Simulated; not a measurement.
At47+, configuration [Kr] 4d2.

Method: Dirac Kohn-Sham, BLYP, spin-unpolarised, spherical densities, finite nucleus; open shells fill j = l - 1/2 first; Fermi nuclear charge, rms radius 5.5391 fm; computed with a radial shooting solver on a logarithmic mesh with Libxc functionals.

Energy parts (eV):
total: -581983.41
kinetic: 693634.62
electron-nucleus: -1386302.82
Hartree: 119444.42
exchange-correlation: -8759.63

Orbitals (lengths in bohr, moments of r in powers of bohr; r(max) is where P^2 peaks):
orbital  occ.  eigenvalue (eV)  <1/r>    r(max)  small-component weight
1s1/2       2        -98034.17  107.1  0.009301                1.06e-01
2s1/2       2        -19684.57  26.69   0.05455                2.47e-02
2p1/2       2        -19032.91  26.65   0.03964                2.48e-02
2p3/2       4        -16430.32  20.82   0.04769                2.16e-02
3s1/2       2        -6502.985  9.900    0.1527                8.55e-03
3p1/2       2        -6212.916  9.810    0.1419                8.50e-03
3p3/2       4        -5609.265  8.286    0.1577                7.60e-03
3d3/2       4        -5144.568  8.169    0.1219                7.45e-03
3d5/2       6        -5016.505  7.839    0.1261                7.21e-03
4s1/2       2        -3000.812  4.691    0.3258                3.69e-03
4p1/2       2        -2873.015  4.615    0.3204                3.62e-03
4p3/2       4        -2677.888  4.095    0.3457                3.33e-03
4d3/2       2        -2477.678  3.976    0.3282                3.18e-03
4d5/2       0        -2436.537  3.863    0.3351                3.11e-03

The highest occupied level is 4d3/2 at -2477.7 eV. The density falls to 0.001 e/bohr^3 at r = 0.91 bohr. For comparison, the ionisation energy in NIST's Atomic Spectra Database is 2510 eV (theoretical). In exact Kohn-Sham theory the highest level is minus the ionisation energy, but local and semilocal functionals leave it too shallow, through self-interaction and a potential that decays too fast; potentials with the right tail come closer. Summed over all electrons, <r^2> = 1.851 bohr^2, which gives a Langevin (diamagnetic) susceptibility term of -1.47 x 10^-6 cm^3/mol.

Beside tabulated values, note that spin-unpolarised runs miss the spin-polarisation part of the exchange energy of open shells.

Timing: the run behind this needed 0.1 s of wall time on one thread (processor not recorded).
